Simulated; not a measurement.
## Two structures, one formula

The two ends of one reaction step of CH$_{5}$GaS$_{2}$, singlet (PBE0-D4/def2-TZVP).

A:

```xyz
9
angstrom
Ga 0.7007 -0.7096 -0.1419
S -0.8369 1.2621 -1.5554
S 1.3896 -1.7229 -1.7658
H -0.2456 0.5541 -2.5379
C 0.2920 -0.0630 1.6407
H -1.9337 0.4869 -1.5800
H 0.6118 0.9756 1.7361
H -0.7837 -0.1149 1.8160
H 0.8058 -0.6683 2.3883
```

B:

Ga1  (-0.037, 0.001, -0.224)
S2  (-1.568, 1.368, -1.037)
S3  (1.059, -1.321, -1.609)
H4  (0.430, -0.897, -2.716)
C5  (0.333, -0.034, 1.695)
H6  (-1.410, 0.988, -2.314)
H7  (0.604, 0.966, 2.041)
H8  (-0.559, -0.349, 2.239)
H9  (1.148, -0.721, 1.924)
(Å)

Basis: def2-TZVPP; cores frozen in the correlated methods. Filled d shells of the heavier atoms are correlated. The def2 sets are not built for correlating such inner shells, so the correlated values are less sure here. B3LYP uses VWN-RPA correlation.

**Question.** Which structure is lower at CCSD(T), and by how much? (Judge from chemistry; the value comes from the calculation.)

**Answer.** The calculation gives: B, by 135.1 kJ/mol (electronic energy, against the other). By their contacts, A is a complex of CH₃GaS ([CH3][Ga][S]) + H₂S and B is CH₅GaS₂ ([CH3][Ga]([SH])[SH]).

All methods give the same order:

| method | E(B) − E(A) (kJ/mol) |
| --- | --- |
| SPW92 | -125.0 |
| PBE-D4 | -120.7 |
| BLYP-D4 | -114.2 |
| r2SCAN-D4 | -130.8 |
| B97M-V | -127.8 |
| PBE0-D4 | -133.4 |
| B3LYP-D4 | -125.6 |
| r2SCAN0-D4 | -138.6 |
| BHLYP-D4 | -139.4 |
| CAM-B3LYP-D4 | -134.7 |
| wB97X-V | -140.5 |
| wB97M-V | -133.8 |
| B2PLYP | -128.4 |
| PBE-QIDH | -140.6 |
| RPA on PBE | -130.2 |
| HF | -150.2 |
| MP2 | -134.6 |
| CCSD | -140.2 |
| CCSD(T) | -135.1 |

T1 diagnostic: at most 0.015.

Labels in which every atom is bracketed show which atoms are joined, not bond orders.

For scale, one of the runs: CCSD(T)/def2-TZVPP, 233 basis functions, launched by `dft run in.yaml --threads 4 --pin off --events-out ev --progress --plain --max-ram 9574MiB`. Time: 2.6 min of wall clock on 4 CPU threads of an Intel Xeon; the host was shared. Peak host memory: 3.8 GiB.
